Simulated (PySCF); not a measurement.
Species: `C1=CC2=CC=NC3=CC=NC(=N1)N23`, charge 0, multiplicity 1, gas phase. Level: ωB97X-D3(BJ)/def2-TZVP // B3LYP-D3(BJ)/def2-SVP (PySCF).  1 Ha = 27.2114 eV.

```csv
state (all at the geometry of the parent),total energy (Ha)
"parent, N electrons",-565.97667
N − 1 electrons,-565.70732
N + 1 electrons,-566.00365
```

The lowest singlet excitation (Tamm–Dancoff, same level and geometry) is 2.34 eV; the HOMO lies at -7.60 eV against the vacuum level. Excitations are Tamm–Dancoff values on a coarser integration grid. The basis has no diffuse functions, so Rydberg states are missing or too high.

Problem. Work out the vertical ionisation energy, the vertical electron affinity and the fundamental gap. How much is the lowest singlet exciton bound, and how far is −ε(HOMO) from the ionisation energy?

Solution. IE = E(N − 1) − E(N) = 0.26935 Ha = 7.33 eV. EA = E(N) − E(N + 1) = 0.02698 Ha = 0.73 eV. Both are measured against an electron at rest far away. Fundamental gap IE − EA = 6.60 eV. The basis has no diffuse functions, which puts the anion too high, so the affinity is too small and the gap too large. Exciton binding = fundamental gap − S1 = 6.60 − 2.34 = 4.26 eV for the lone molecule; screening in a film lowers it. IE − (−ε(HOMO)) = 7.33 − 7.60 = -0.27 eV, which is zero for the exact functional.
